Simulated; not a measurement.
The numbers below are computed, except where a source is named.
Correlation energies from several functionals, in hartree. Species: Lr3+ [Rn] 5f14; Ti4+ [Ar]. Code: a radial shooting solver on a logarithmic mesh with Libxc functionals. Model: non-relativistic Kohn-Sham, exchange-only LDA, spin-polarised, spherical densities, point nucleus. Every spin shell is full or empty, so the densities are truly spherical. Functionals are evaluated on that one density, not self-consistently.

[
 {"functional": "PW92", "Lr3+": "-10.977", "Ti4+": "-1.5846"},
 {"functional": "VWN5", "Lr3+": "-11.020", "Ti4+": "-1.5921"},
 {"functional": "PZ", "Lr3+": "-10.992", "Ti4+": "-1.5816"},
 {"functional": "PBE", "Lr3+": "-6.6167", "Ti4+": "-0.76401"},
 {"functional": "LYP", "Lr3+": "-5.6292", "Ti4+": "-0.81468"},
 {"functional": "P86", "Lr3+": "-7.3972", "Ti4+": "-0.87610"},
 {"functional": "PW91", "Lr3+": "-7.0771", "Ti4+": "-0.84211"},
 {"functional": "AM05", "Lr3+": "-10.405", "Ti4+": "-1.4441"},
 {"functional": "OP (B88)", "Lr3+": "-5.5628", "Ti4+": "-0.79779"},
 {"functional": "revTPSS", "Lr3+": "-6.6570", "Ti4+": "-0.78327"},
 {"functional": "SCAN", "Lr3+": "-6.6775", "Ti4+": "-0.74900"},
 {"functional": "Tao-Mo", "Lr3+": "-6.5007", "Ti4+": "-0.71020"}
]

Cost: of two timed runs behind this, the shorter took 0.12 s of wall time and the longer 0.31 s, on one thread (processor not recorded).
